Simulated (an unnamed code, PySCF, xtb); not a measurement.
Reaction R1 + R2 → P1, each structure at its B3LYP-D3(BJ)/def2-TZVP stationary point, reached from a drawn start (curvature not checked).
R1: C2H8AlN (SMILES [CH3][Al]([CH3])[NH2]), charge 0, multiplicity 1.
P1, C2H10AlNO (SMILES N.[CH3][Al]([CH3])[OH]) (charge 0, multiplicity 1):
| atom | x (Å) | y (Å) | z (Å) |
|---|---|---|---|
| Al | 0.2892 | -0.0049 | -0.2864 |
| N | 0.2904 | -0.0183 | 1.7718 |
| H | 0.8409 | 0.7749 | 2.0887 |
| H | -0.6212 | 0.0212 | 2.2156 |
| H | 0.7667 | -0.8604 | 2.0826 |
| O | 2.0327 | -0.0459 | -0.2995 |
| H | 2.5723 | -0.0602 | -1.0885 |
| C | -0.5870 | 1.7116 | -0.7201 |
| H | -0.5949 | 1.8934 | -1.8001 |
| H | -1.6344 | 1.7402 | -0.3992 |
| H | -0.0823 | 2.5712 | -0.2666 |
| C | -0.6678 | -1.6712 | -0.7445 |
| H | -1.7149 | -1.6549 | -0.4219 |
| H | -0.6858 | -1.8360 | -1.8270 |
| H | -0.2039 | -2.5606 | -0.3049 |
R2: H2O (SMILES O), charge 0, multiplicity 1.

```json
[
 {"level": "GFN1-xTB", "reaction energy (kJ/mol)": "-258.5"},
 {"level": "GFN2-xTB", "reaction energy (kJ/mol)": "-174.4"},
 {"level": "HF/aug-cc-pV(D+d)Z", "reaction energy (kJ/mol)": "-139.0"},
 {"level": "HF/aug-cc-pV(Q+d)Z", "reaction energy (kJ/mol)": "-139.9"},
 {"level": "SVWN5/def2-TZVPPD", "reaction energy (kJ/mol)": "-160.6"},
 {"level": "PBE-D3(BJ)/def2-TZVPPD", "reaction energy (kJ/mol)": "-139.9"},
 {"level": "PBE-D4/def2-TZVPPD", "reaction energy (kJ/mol)": "-140.0"},
 {"level": "BLYP/def2-TZVPPD", "reaction energy (kJ/mol)": "-120.8"},
 {"level": "BLYP-D3(BJ)/def2-TZVPPD", "reaction energy (kJ/mol)": "-135.7"},
 {"level": "BLYP-D4/def2-TZVPPD", "reaction energy (kJ/mol)": "-136.4"},
 {"level": "revPBE/def2-TZVPPD", "reaction energy (kJ/mol)": "-118.0"},
 {"level": "revPBE-D3(BJ)/def2-TZVPPD", "reaction energy (kJ/mol)": "-134.5"},
 {"level": "revPBE-D4/def2-TZVPPD", "reaction energy (kJ/mol)": "-137.7"},
 {"level": "r2SCAN/def2-TZVPPD", "reaction energy (kJ/mol)": "-151.2"},
 {"level": "r2SCAN-D4/def2-TZVPPD", "reaction energy (kJ/mol)": "-153.4"},
 {"level": "B97M-V/def2-TZVPPD", "reaction energy (kJ/mol)": "-148.0"},
 {"level": "B3LYP/def2-TZVPPD", "reaction energy (kJ/mol)": "-132.2"},
 {"level": "B3LYP-D3(BJ)/def2-TZVPPD", "reaction energy (kJ/mol)": "-144.5"},
 {"level": "B3LYP-D4/def2-TZVPPD", "reaction energy (kJ/mol)": "-144.0"},
 {"level": "PBE0/def2-TZVPPD", "reaction energy (kJ/mol)": "-140.7"},
 {"level": "BHLYP/def2-TZVPPD", "reaction energy (kJ/mol)": "-144.4"},
 {"level": "BHLYP-D3(BJ)/def2-TZVPPD", "reaction energy (kJ/mol)": "-154.2"},
 {"level": "BHLYP-D4/def2-TZVPPD", "reaction energy (kJ/mol)": "-153.2"},
 {"level": "M06-2X/def2-TZVPPD", "reaction energy (kJ/mol)": "-153.2"},
 {"level": "CAM-B3LYP/def2-TZVPPD", "reaction energy (kJ/mol)": "-142.6"},
 {"level": "CAM-B3LYP-D3(BJ)/def2-TZVPPD", "reaction energy (kJ/mol)": "-148.9"},
 {"level": "CAM-B3LYP-D4/def2-TZVPPD", "reaction energy (kJ/mol)": "-149.3"},
 {"level": "wB97X-V/def2-TZVPPD", "reaction energy (kJ/mol)": "-149.3"},
 {"level": "wB97M-V/def2-TZVPPD", "reaction energy (kJ/mol)": "-147.2"},
 {"level": "B2PLYP/def2-TZVPPD", "reaction energy (kJ/mol)": "-140.6"},
 {"level": "B2PLYP-D3(BJ)/def2-TZVPPD", "reaction energy (kJ/mol)": "-146.6"},
 {"level": "B2PLYP-D4/def2-TZVPPD", "reaction energy (kJ/mol)": "-146.0"},
 {"level": "MP2/aug-cc-pV(D+d)Z", "reaction energy (kJ/mol)": "-149.9"},
 {"level": "MP2/aug-cc-pV(T+d)Z", "reaction energy (kJ/mol)": "-151.1"},
 {"level": "MP2/aug-cc-pV(Q+d)Z", "reaction energy (kJ/mol)": "-151.2"},
 {"level": "SCS-MP2/aug-cc-pV(D+d)Z", "reaction energy (kJ/mol)": "-147.2"},
 {"level": "SCS-MP2/aug-cc-pV(T+d)Z", "reaction energy (kJ/mol)": "-148.0"},
 {"level": "SCS-MP2/aug-cc-pV(Q+d)Z", "reaction energy (kJ/mol)": "-147.9"},
 {"level": "CCSD/aug-cc-pV(D+d)Z", "reaction energy (kJ/mol)": "-148.1"},
 {"level": "CCSD(T)/aug-cc-pV(D+d)Z", "reaction energy (kJ/mol)": "-149.4"}
]
```

P less R. No zero-point or thermal terms. One arrangement of each flexible species, with no search for the lowest. No counterpoise correction.

Correlated levels freeze the cores.

Run with the unnamed code (Gaussian orbitals); PySCF for M06-2X and the D3/D4 terms; xtb for the GFN methods. No computed number here is a measurement.

The unnamed code is a first-principles code.
